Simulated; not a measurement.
WS2(OMe)2 (C2H6O2S2W). Charge 0, multiplicity 3. Geometry PBE-D4/def2-SVP, that of the neutral singlet; atoms count from 1.

```xyz
13

W    -0.053   -0.208    0.516
S     1.152    0.274    2.243
S    -1.525   -1.662    1.139
O     1.035   -0.946   -0.815
C     1.961   -1.985   -1.051
H     2.816   -1.910   -0.345
H     2.339   -1.894   -2.091
H     1.472   -2.975   -0.927
O    -0.922    1.331   -0.096
C    -1.878    2.298    0.285
H    -2.839    1.809    0.555
H    -2.047    2.986   -0.569
H    -1.511    2.883    1.156
```

In the def2 sets W takes a core potential; there is no spin–orbit coupling. At PBE0-D4/def2-TZVP a singlet of charge 0 lies 2.32 eV below the triplet at the same geometry.

Question: Estimate the Mulliken populations from the PBE0/def2-TZVP orbitals of the program.

Answer: 
```tsv
atom	charge (e)	spin (α − β)	d electrons
W1	1.00	0.58	3.96
S2	-0.29	0.69	–
S3	-0.29	0.69	–
O4	-0.43	0.01	–
C5	-0.19	0.01	–
H6	0.13	0.00	–
H7	0.14	0.00	–
H8	0.13	0.00	–
O9	-0.43	0.01	–
C10	-0.19	0.01	–
H11	0.13	0.00	–
H12	0.14	0.00	–
H13	0.13	0.00	–
```
Mulliken values depend strongly on the basis.

Question: Where does the spin sit?

Answer: Summed by element: W 0.58, S 1.37, O 0.03, C 0.02, H 0.00, of 2 unpaired in all. Largest on single atoms: S2 0.69, S3 0.69, W1 0.58.

Question: And the Mayer bond orders between heavy atoms (over 0.3)?

Answer: W1–S2 1.72 (2.16 Å); W1–S3 1.72 (2.16 Å); W1–O4 1.08 (1.87 Å); W1–O9 1.08 (1.87 Å); O4–C5 0.93 (1.41 Å); O9–C10 0.93 (1.41 Å).
